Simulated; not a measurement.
Species: C₂H₁₀O₂Si₂, charge 0, multiplicity 1. SMILES: C[Si](C)(O)[SiH2]O

Atoms: C1, Si2, C3, O4, Si5, O6, H7, H8, H9, H10, H11, H12, H13, H14, H15, H16. Bonds: C1-Si2, C1-H7, C1-H8, C1-H9, Si2-C3, Si2-O4, Si2-Si5, C3-H10, C3-H11, C3-H12, O4-H13, Si5-O6, Si5-H14, Si5-H15, O6-H16.

Optimised bond lengths (Å) and angles (degrees) at several levels: HF/def2-TZVP with the program; SVWN5/def2-TZVP with the program; PBE/def2-TZVP with the program; r2SCAN/def2-TZVP with the program; B3LYP-D3(BJ)/def2-TZVP with the program; PBE0/def2-TZVP with the program; wB97X-V/def2-TZVP with the program.

| coordinate | HF/def2-TZVP | SVWN5/def2-TZVP | PBE/def2-TZVP | r2SCAN/def2-TZVP | B3LYP-D3(BJ)/def2-TZVP | PBE0/def2-TZVP | wB97X-V/def2-TZVP |
|---|---|---|---|---|---|---|---|
| C1-Si2 | 1.880 | 1.856 | 1.884 | … | 1.875 | 1.872 | 1.873 |
| C1-H7 | 1.085 | 1.101 | 1.099 | 1.092 | 1.091 | 1.092 | 1.094 |
| C1-H8 | 1.087 | 1.103 | 1.102 | 1.095 | 1.094 | 1.095 | 1.096 |
| C1-H9 | 1.087 | 1.103 | 1.101 | 1.094 | 1.093 | 1.094 | 1.096 |
| Si2-C3 | 1.881 | 1.856 | 1.884 | 1.872 | 1.875 | 1.872 | 1.874 |
| Si2-O4 | 1.650 | 1.678 | 1.693 | … | 1.677 | 1.673 | 1.677 |
| Si2-Si5 | 2.374 | 2.340 | 2.371 | … | 2.356 | 2.361 | 2.356 |
| O4-H13 | 0.940 | 0.971 | 0.970 | … | 0.961 | 0.958 | 0.960 |
| Si2-C1-H7 | 111.3 | 111.2 | 111.2 | … | 111.2 | 111.2 | 111.3 |
| Si2-C1-H8 | 111.1 | 111.5 | 111.4 | 111.3 | 111.4 | 111.3 | 111.3 |
| Si2-C1-H9 | 111.0 | 110.4 | 110.6 | … | 110.6 | 110.6 | 110.6 |
| H7-C1-H8 | 107.9 | 108.4 | 108.2 | … | 108.2 | 108.2 | 108.2 |
| H7-C1-H9 | 107.9 | 107.7 | 107.8 | 107.7 | 107.8 | 107.8 | 107.8 |

Problem. What belongs in the gaps?

Solution. 
- C1-Si2, r2SCAN/def2-TZVP: 1.871
- Si2-O4, r2SCAN/def2-TZVP: 1.676
- Si2-Si5, r2SCAN/def2-TZVP: 2.359
- O4-H13, r2SCAN/def2-TZVP: 0.962
- Si2-C1-H7, r2SCAN/def2-TZVP: 111.4
- Si2-C1-H9, r2SCAN/def2-TZVP: 110.7
- H7-C1-H8, r2SCAN/def2-TZVP: 108.1
